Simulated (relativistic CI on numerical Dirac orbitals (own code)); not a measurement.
# Inner-shell lines of Mc⁹⁴⁺

Calculated at this level of theory: Dirac-Coulomb-Breit CI, orbitals from a KLI potential per configuration, model QED, valence Slater integrals scaled by 0.85 (own radial code, finite nucleus).

Configurations in the expansion (outside the closed core 1s2 2p6 3s2 3p6): 2s²3d³, 2s3d³4p. Levels of other configurations are missing.

The table holds the strongest lines. The upper levels have an inner-shell vacancy. Auger decay, open to those above the ionisation limit, is not computed, and radiative decays to configurations outside the model are missing too. Absolute energies can be off by a few tenths of a per cent, and at this charge the scaling can make term splittings too narrow, so close lines can change order. LS names give the leading component, which can be well under half, for lower levels too. Brackets number the levels in order of energy.

```csv
E (eV),Upper,Lower,A (s⁻¹),gA (s⁻¹)
41555.6,2s3d³4p ²F°5/2 [20],2s²3d³ ²D3/2 [1],1.32e+15,7.94e+15
41565.7,2s3d³4p ²H°11/2 [26],2s²3d³ ²H9/2 [3],1.32e+15,1.59e+16
41566.1,2s3d³4p ⁴G°9/2 [28],2s²3d³ ²G7/2 [5],9.91e+14,9.91e+15
41569.4,2s3d³4p ⁶G°7/2 [24],2s²3d³ ⁴F5/2 [2],1.24e+15,9.91e+15
41571.2,2s3d³4p ²F°7/2 [43],2s²3d³ ²D5/2 [7],1.31e+15,1.05e+16
41576.6,2s3d³4p ²G°9/2 [31],2s²3d³ ²H9/2 [3],7.73e+14,7.73e+15
41581.7,2s3d³4p ²I°13/2 [51],2s²3d³ ²H11/2 [10],1.32e+15,1.85e+16
41583.2,2s3d³4p ⁴G°11/2 [49],2s²3d³ ⁴F9/2 [9],1.27e+15,1.53e+16
41584.9,2s3d³4p ⁴H°7/2 [37],2s²3d³ ²G7/2 [5],6.61e+14,5.29e+15
41585.1,2s3d³4p ⁴G°9/2 [47],2s²3d³ ⁴F7/2 [8],1.13e+15,1.13e+16
41588.5,2s3d³4p ²G°9/2 [63],2s²3d³ ²F7/2 [14],1.11e+15,1.11e+16
41589.0,2s3d³4p ⁶D°9/2 [50],2s²3d³ ⁴F9/2 [9],6.35e+14,6.35e+15
41589.1,2s3d³4p ²D°3/2 [45],2s²3d³ ²D5/2 [7],1.31e+15,5.26e+15
41589.3,2s3d³4p ⁴G°11/2 [53],2s²3d³ ²H11/2 [10],7.04e+14,8.45e+15
41592.0,2s3d³4p ⁴D°7/2 [59],2s²3d³ ⁴P5/2 [12],7.83e+14,6.26e+15
41592.1,2s3d³4p ⁴F°5/2 [55],2s²3d³ ⁴P3/2 [11],1.27e+15,7.62e+15
41592.4,2s3d³4p ²F°5/2 [40],2s²3d³ ²G7/2 [5],1.17e+15,7.03e+15
41594.1,2s3d³4p ²F°5/2 [78],2s²3d³ ²D3/2 [16],1.32e+15,7.89e+15
41596.4,2s3d³4p ²G°7/2 [41],2s²3d³ ²H9/2 [3],8.75e+14,7.00e+15
41603.1,2s3d³4p ⁴G°11/2 [89],2s²3d³ ⁴F9/2 [17],1.33e+15,1.59e+16
41603.9,2s3d³4p ⁴F°9/2 [90],2s²3d³ ⁴F9/2 [17],6.74e+14,6.74e+15
41609.3,2s3d³4p ²F°7/2 [96],2s²3d³ ²D5/2 [19],1.33e+15,1.06e+16
41611.1,2s3d³4p ⁴I°9/2 [60],2s²3d³ ⁴F9/2 [9],5.77e+14,5.77e+15
41612.1,2s3d³4p ²I°11/2 [67],2s²3d³ ²H11/2 [10],6.25e+14,7.51e+15
41612.1,2s3d³4p ²D°5/2 [93],2s²3d³ ²P3/2 [18],1.33e+15,7.96e+15
41614.1,2s3d³4p ⁴D°7/2 [62],2s²3d³ ⁴F9/2 [9],9.11e+14,7.28e+15
41616.6,2s3d³4p ²G°9/2 [71],2s²3d³ ²H11/2 [10],1.23e+15,1.23e+16
41626.8,2s3d³4p ²D°3/2 [99],2s²3d³ ²D5/2 [19],1.33e+15,5.32e+15
41632.4,2s3d³4p ²F°7/2 [91],2s²3d³ ⁴F9/2 [17],1.33e+15,1.06e+16
41634.9,2s3d³4p ²G°9/2 [92],2s²3d³ ⁴F9/2 [17],6.54e+14,6.54e+15
42883.3,2s3d³4p ²H°9/2 [131],2s²3d³ ²G7/2 [5],5.42e+14,5.42e+15
42885.1,2s3d³4p ²H°11/2 [126],2s²3d³ ²H9/2 [3],5.32e+14,6.39e+15
42903.2,2s3d³4p ⁴G°11/2 [166],2s²3d³ ⁴F9/2 [9],4.83e+14,5.80e+15
42906.9,2s3d³4p ²I°13/2 [184],2s²3d³ ²H11/2 [10],5.51e+14,7.72e+15
42923.2,2s3d³4p ⁴G°11/2 [214],2s²3d³ ⁴F9/2 [17],5.42e+14,6.50e+15
```

Time and hardware: the run behind this took 0.3 s of wall time on one thread (processor not recorded).
